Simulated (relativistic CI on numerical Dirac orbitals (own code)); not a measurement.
## One change at a time: Th⁵⁵⁺

Base calculation: Dirac-Coulomb-Breit CI, orbitals from a KLI potential per configuration, model QED, unscaled Slater integrals.

Configurations in the expansion (outside the closed core [Ar] 3d10): 4s2.4p5, 4s.4p6, 4s2.4p4.4d, 4s2.4p4.4f, 4s.4p5.4d, 4s.4p5.4f, 4s2.4p3.4d.4f, 4p6.4d, 4s.4p4.4d2, 4p6.4f, 4s.4p4.4f2, 4p5.4d2, 4p4.4d3, 4p4.4d2.4f. Double excitations out of closed p, d and f shells are left out; levels of such configurations are missing from the list, as are those of other unlisted configurations, and high levels can miss mixing partners.

Variants: (1) configuration mixing switched off; (2) only the first 3 configurations. Shifts of the energy above 4s2.4p5 2P°_3/2, in eV, for the lowest level and the first level of each name with at least 55 % of one term (blank where a level changes its place among those of its configuration and J or its character, or is not in the variant):

| Level | Base | Δ(1) | Δ(2) |
| --- | --- | --- | --- |
| 4s2.4p5 2P°_3/2 | 0.000 | 0.000 | 0.000 |
| 4s2.4p4.4d 2D_3/2 | 224.260 | +1.655 | +1.655 |
| 4s2.4p4.4d 4F_9/2 | 263.411 | +1.660 | +1.660 |
| 4s2.4p4.4d 2P_1/2 | 268.112 | +4.886 | +2.686 |
| 4s2.4p5 2P°_1/2 | 269.046 | +0.865 | +0.865 |
| 4s.4p6 2S_1/2 | 418.891 | +14.429 | +4.632 |
| 4s2.4p4.4d 4D_1/2 | 467.312 | +2.433 | +2.763 |
| 4s2.4p4.4d 2G_7/2 | 480.437 | +2.732 | +2.732 |
| 4s2.4p4.4f 4D°_1/2 | 522.595 | +0.752 |  |
| 4s2.4p4.4d 2G_9/2 | 535.244 | +2.576 | +2.576 |
| 4s2.4p4.4f 4G°_11/2 | 538.218 | -1.275 |  |
| 4s2.4p4.4f 2F°_7/2 | 546.308 | -0.695 |  |
| 4s.4p5.4d 4P°_1/2 | 624.408 | -1.175 |  |
| 4s.4p5.4d 4P°_3/2 | 631.905 | -1.696 |  |

At this charge energies of transitions that change n are usually good to better than 1 %, and those within a shell (Δn = 0) to a few per cent.

Ionisation energy from the two ground configurations alone: base 3444.82 eV. The NIST ASD value (theoretical) is 3445 eV.

LS names give the leading component of a level, which can be under half, so a name can repeat, a term be missing and a line seem to break the LS rules.

Time and hardware: 3 timed runs behind this took 0.09 to 1.2 s of wall time each, on one thread of Intel Xeon 6975P-C (Granite Rapids). The hosts were shared with other jobs.
